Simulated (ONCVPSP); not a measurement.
**Am: ONCV pseudisation with PBEsol, scalar-relativistic reference atom.**

americium, optimised norm-conserving Vanderbilt (ONCV), made with ONCVPSP 4.0.1 (PBEsol, scalar-relativistic). Core [Xe] 4f14 5d10, reference 5f7 6s2 6p6 7s1 (charge +1). Waves: 6s+7s: rc 2.30 bohr, ncon 5, nbas 9, qcut 5.1 1/bohr, 2 projectors; 6p: rc 1.70 bohr, ncon 4, nbas 9, qcut 5.7 1/bohr, 1 projector; d scattering state at 0.03 Ha: rc 2.50 bohr, ncon 3, nbas 6, qcut 3.8 1/bohr, 3 projectors, debl 3.8 Ha; 5f: rc 1.00 bohr, ncon 4, nbas 7, qcut 10.5 1/bohr, local. Local part: the f channel. Core correction: Teter function, fcfact 2, rcfact 1.75.

In the d channel the program set the typed energies aside and used 0.050, 3.850, 7.650 Ha.

- Cutoffs needed: 164 Ha and 202 Ha (the cutoffs (Ha) at which the residual kinetic energy of the hardest occupied pseudo-wave falls to 1 and 0.1 mHa per electron)
- Ghost test: ghosts flagged at negative energy: s at -508.3 eV, p at -213.3 eV; GHOST(+) flagged for s at 110.1 eV, d at 182.6 eV; a true bound ghost makes a file unfit for plane-wave use
- Largest excitation error: -11 meV (all-electron minus pseudo) for 5f7 6s2 6p6 7s0, out of 4 test configurations
- rms error of d²Exc/dni dnj: 4.99 mHa without and 1.91 mHa with the model core

The ONCVPSP run behind this needed 7.3 s on one thread (processor not recorded).
